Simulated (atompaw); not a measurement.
**Building the PAW (atompaw) potential for nitrogen (PBE, scalar-relativistic).**

The input file (atompaw 4.2.0.5):

```
N 7
GGA-PBE scalarrelativistic loggrid 1500 logderivrange -30 5 351
2 2 0 0 0 0
2 1 3
0 0 0
v
v
v
1
2.20 2.05 2.10 1.95
n
y
0.65
n
custom polynom gramschmidtortho sinc
2 -0.5 troulliermartins
0.40
0.50
2.20
2.20
PWSCFOUT
UPFDX 0.0125d0 UPFXMIN -7.d0 UPFZMESH 7.d0
END
```

Command:

```bash
atompaw < N.input > N.log
```

Output (summary file):

```
Completed calculations for N (AE)

 Exchange-correlation type: GGA, Perdew-Burke-Ernzerhof

 Radial integration grid is logarithmic
 r0 =   1.0695298E-03 h =   7.4867086E-03   n =      1500 rmax =   8.0000000E+01

 Scalar relativistic calculation

 AEatom converged in  28 iterations
   nz     =   7.00
   delta  =       6.724065162209E-17

 All Electron Orbital energies:
  n  l      occupancy      energy
  1  0      2.0000000E+00 -2.8276448E+01
  2  0      2.0000000E+00 -1.3658137E+00
  2  1      3.0000000E+00 -5.2109561E-01

 Total energy
   Total                    :     -108.90608090310923

 ---
 Completed calculations for N (SC)

 Exchange-correlation type: GGA, Perdew-Burke-Ernzerhof

 Radial integration grid is logarithmic
 r0 =   1.0695298E-03 h =   7.4867086E-03   n =      1500 rmax =   8.0000000E+01

 Scalar relativistic calculation

 SCatom converged in   1 iterations
   nz     =   7.00
   delta  =       8.757932725532E-17

 Valence Electron Orbital energies:
  n  l      occupancy      energy
   1  0      2.0000000E+00 -2.8276448E+01
   2  0      2.0000000E+00 -1.3658137E+00
   2  1      3.0000000E+00 -5.2109561E-01

 Total energy
   Total                    :     -108.90608090143495
   Valence                  :     -108.90608090143517

 PAW parameters:
       lmax =            1
         rc =    2.2153799686410895
        irc =         1021
   rc_shape =    2.0555003841925008
    rc_vloc =    2.1022138343508052
    rc_core =    1.9504972847634781
   Vloc: Norm-conserving Troullier-Martins with l= 2;e=  -5.0000E-01
   Projector type: polynomial pseudization + Gram-Schmidt ortho.
   Sinc^2 compensation charge shape zeroed at   2.0555E+00

 Number of basis functions     4
 No.   n  nodes  l      Energy         Cp coeff         Occ
  1    1    0    0   -0.2827645E+02  0.1000000E+01  0.2000000E+01
  2    2    1    0   -0.1365814E+01  0.6481110E+00  0.2000000E+01
  3    2    0    1   -0.5210956E+00  0.1000000E+01  0.3000000E+01
  4  999    1    1    0.6500000E+00  0.1632050E+00  0.0000000E+00

 Eigenvalues of overlap operator (in the basis of projectors):
    1        2.07255015E+00
    2        2.92818079E+00
    3        6.27295585E+00
    4        1.07778885E+01

 Orbital leakage outside PAW augmentation regions
   orb  is_core?  %out_of_sphere
   1 0    F           0.00
   2 0    F           8.23
   2 1    F          16.54

 Summary of PAW energies
   Total valence energy     :   -108.90608266664620
   Smooth energy            :     32.74077940792432
   One center               :   -141.64686207457052
   Smooth kinetic           :     47.54267573870801
   Vloc energy              :    -10.56154016831480
   Smooth exch-corr         :     -7.48178049525397
   One-center xc            :     -5.65095004023071
```

The run took about 2.2 s on one core of a shared server CPU.
